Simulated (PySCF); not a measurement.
Trends in electronic spectra. Computed with TDDFT PBE0/def2-SVPD, vertical, gas phase, core orbitals frozen in the response in PySCF 2.14.0, density-fitted response routines. Geometries: GFN2-xTB; one conformer of each isolated species. Triplets are in the Tamm–Dancoff approximation.

Task: Rank by computed S1–T1 gap, lowest first.
A. `N[SiH2]N[SiH3]`
B. `CC=C=CC`
C. `C=C(F)C(F)(F)C(F)(F)F`
D. `C[C@@H]1CO[C@H]1C(N)=O`
E. `C=C(/C(Cl)=C\F)C(F)(F)F`
F. `CC[C@@H]1C=C[C@@H](F)[SiH2]1`
G. `C=CCC=C`
H. `C(C)(C)=C=C`

Result: A (0.31 eV), D (0.48 eV), H (1.09 eV), B (1.30 eV), F (1.80 eV), E (1.98 eV), G (2.15 eV), C (3.08 eV).

```
                      SMILES  S1−T1 (eV)  S1 (eV)  T1 (eV)    S1 mainly      T1 mainly  f(S1)
              N[SiH2]N[SiH3]        0.31     6.15     5.83    H→L (96%)      H→L (93%)  0.002
      C[C@@H]1CO[C@H]1C(N)=O        0.48     5.63     5.16    H→L (85%)      H→L (84%)  0.001
                   C=C=C(C)C        1.09     5.65     4.57    H→L (96%)    H→L+2 (75%)  0.000
                     CC=C=CC        1.30     5.86     4.56  H→L+1 (44%)  H-1→L+1 (40%)  0.000
CC[C@@H]1C=C[C@@H](F)[SiH2]1        1.80     6.16     4.36    H→L (66%)      H→L (75%)  0.029
     C=C(/C(Cl)=C\F)C(F)(F)F        1.98     5.05     3.07    H→L (87%)      H→L (90%)  0.197
                     C=CCC=C        2.15     6.51     4.36    H→L (90%)      H→L (75%)  0.298
       C=C(F)C(F)(F)C(F)(F)F        3.08     7.39     4.31    H→L (94%)      H→L (96%)  0.358
```

H and L stand for HOMO and LUMO. For `C=C=C(C)C` and `CC=C=CC` the leading configurations of S1 and T1 differ. Singlets come from full response and triplets from the Tamm–Dancoff approximation.

Time and hardware: 7 timed runs behind this (TDDFT PBE0/def2-SVPD; inputs of 12 to 19 atoms) needed 13 s to 2.5 min of wall time each (median 49 s), on one thread of various AMD EPYC and Arm Neoverse processors (where recorded). Some hosts were shared with other jobs.
